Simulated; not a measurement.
Program: an electronic-structure code.

The input (input.yaml):

```yaml
crystal:
  periodic: [false, false, false]
  atoms:
    - { symbol: Zr, position_ang: [-0.123759, -5.0e-06, 0.030015] }
    - { symbol: Cl, position_ang: [0.145285, 0.000109, 2.447299] }
    - { symbol: Cl, position_ang: [2.141891, -0.000103, -0.526687] }
    - { symbol: Cl, position_ang: [-0.873446, 1.961028, -1.004958] }
    - { symbol: Cl, position_ang: [-0.873538, -1.961022, -1.004927] }
    - { symbol: F, position_ang: [-2.28951, 0.000164, 1.094896] }
    - { symbol: H, position_ang: [0.026241, 0.099995, 0.030015] }
basis:
  gaussian: { orbitals: def2-SVP }
hamiltonian:
  xc: pbe
neb:
  order_check: false
  images: 5
  f_tol: 0.5
  max_iterations: 8
  final_atoms:
    - { symbol: Zr, position_ang: [-0.52087952, -3.52e-06, -0.65101824] }
    - { symbol: Cl, position_ang: [-0.20773199, 1.01e-06, 3.77430258] }
    - { symbol: Cl, position_ang: [1.72878613, -6.223e-05, -0.0329257] }
    - { symbol: Cl, position_ang: [-0.9855227, 1.90927527, -1.91605891] }
    - { symbol: Cl, position_ang: [-0.98562542, -1.90926473, -1.91604773] }
    - { symbol: F, position_ang: [-1.64679112, 3.129e-05, 0.89665334] }
    - { symbol: H, position_ang: [-1.12263539, 2.291e-05, 2.84789466] }
  initial_path: idpp
```

Command:

```bash
$ dft run input.yaml --threads 4 --pin off --max-ram 5120MiB --backend cpu --events-out ev --progress --plain --runs-dir out
```

Problem. What happens when this is run, and what is wrong with the input?

Solution. The last atom was typed 0.18 Å from the first. The program accepted the input, but its numbers aren't properties of this system. The run ended unconverged.

```
WARN: NEB end point (image 0): max|allowed force component| = 4.440e3 eV/Å (the criterion of neb.relax_end_points is 1.000e-1). That is over neb.f_tol: it is no minimum, so the barrier can be far off. Relax it first
NEB end point (image 6): max|allowed force component| = 2.150e-2 eV/Å (the criterion of neb.relax_end_points is 1.000e-1)
NEB iter   1: max|band force component| = 7.612e1 eV/Å  barrier→ = 0.0000 eV  barrier← = 732.1795 eV  Δτ_max = 0.2000 Å  (556 SCF iters)
NEB iter   2: max|band force component| = 4.294e1 eV/Å  barrier→ = 0.0000 eV  barrier← = 732.1795 eV  Δτ_max = 0.2000 Å  (202 SCF iters)
NEB iter   3: max|band force component| = 2.038e1 eV/Å  barrier→ = 0.0000 eV  barrier← = 732.1795 eV  Δτ_max = 0.2000 Å  (179 SCF iters)
NEB iter   4: max|band force component| = 1.250e1 eV/Å  barrier→ = 0.0000 eV  barrier← = 732.1795 eV  Δτ_max = 0.2000 Å  (175 SCF iters)
NEB iter   5: max|band force component| = 8.459e0 eV/Å  barrier→ = 0.0000 eV  barrier← = 732.1795 eV  Δτ_max = 0.1980 Å  (177 SCF iters)
NEB iter   6: max|band force component| = 8.861e0 eV/Å  barrier→ = 0.0000 eV  barrier← = 732.1795 eV  Δτ_max = 0.1954 Å  (189 SCF iters)
NEB iter   7: max|band force component| = 2.518e0 eV/Å  barrier→ = 0.0000 eV  barrier← = 732.1795 eV  Δτ_max = 0.1965 Å  (180 SCF iters)
NEB iter   8: max|band force component| = 9.785e0 eV/Å  barrier→ = 0.0000 eV  barrier← = 732.1795 eV  Δτ_max = 0.0999 Å  (177 SCF iters)
Error: NEB band did not converge after 8 iterations: max|band force component| = 9.78e0 eV/Å (threshold 5.0e-1); raise `neb.max_iterations` in a new run, which can start from the last band evaluated (`neb.initial_path`, with `crystal.atoms` and `neb.final_atoms` set to its first and last images), …
```
